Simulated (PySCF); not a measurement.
Ligand series Ni2+ H2O-NH3. All species are isolated molecules in the gas phase. One relaxed conformer stands for each flexible species; it need not be the lowest. Multiplicities are imposed; where one is given, others were not computed.

The spin population on the central atom (Mulliken) from two functionals at the same geometries (PBE-D3(BJ)/def2-SVP), both in PySCF: PBE-D3(BJ)/def2-TZVP and B3LYP-D3(BJ)/def2-TZVP. B3LYP has the VWN-RPA correlation part, as in Gaussian. 

```tsv
species	PBE-D3(BJ)/def2-TZVP	B3LYP-D3(BJ)/def2-TZVP
2 of 6 H2O replaced by NH3, multiplicity 3	1.62	1.72
4 of 6 H2O replaced by NH3, multiplicity 3 ([Ni(H2O)2(NH3)4]2+)	1.58	1.68
5 of 6 H2O replaced by NH3, multiplicity 3	1.54	1.66
```

Over these rows, drawn at random from the members with no instability flagged (it was tested for open shells, ions and some series alone), PBE minus B3LYP-D3(BJ): mean -0.11, from -0.12 to -0.10.
